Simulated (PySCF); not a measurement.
C5H6O2, SMILES CC(=O)[C@H]1C=CO1. Heavy atoms are numbered as in [CH3:1][C:2](=[O:3])[C@H:4]1[CH:5]=[CH:6][O:7]1. Hydrogens are named by the atom that carries them.

The structure is a stationary point at PBE0-D3(BJ)/def2-SVP. The structure was generated by enumeration; whether it is a known compound was not checked. The values are those of a single conformer.

Calculation: PBE/def2-TZVP in PySCF.

ESP charges are fitted to the potential on shells at 1.4 to 2.0 van der Waals radii. Atomic charges (e), one atom of each kind:

```csv
atom,ESP fit,IAO,meta-Löwdin
C1 (CH3),-0.50,-0.49,-0.40
C2,0.57,0.38,___
O3,-0.48,-0.39,-0.39
C4 (CH),0.17,0.04,___
C5 (CH),-0.47,-0.27,___
C6 (CH),0.06,0.05,0.07
O7,-0.29,-0.35,___
H on C1,0.15,0.17,___
H on C4,0.10,0.18,0.14
H on C5,0.23,0.17,0.14
H on C6,0.16,0.16,0.13
```

Q: Fill in the missing entries. (An estimate is asked for; the answer gives what the named calculation found.)

A: 
- C2, meta-Löwdin: 0.36
- C4 (CH), meta-Löwdin: 0.07
- C5 (CH), meta-Löwdin: -0.24
- O7, meta-Löwdin: -0.33
- H on C1, meta-Löwdin: 0.14

Computed Mayer and Wiberg (Löwdin basis) orders of the bonds:
```
bond   Mayer  Wiberg
-----  -----  ------
C1–C2   1.00    1.27
C2–O3   2.14    2.66
C2–C4   0.93    1.11
C4–C5   1.01    1.14
C5–C6   1.79    1.94
C4–O7   0.97    1.28
C6–O7   1.08    1.54
```
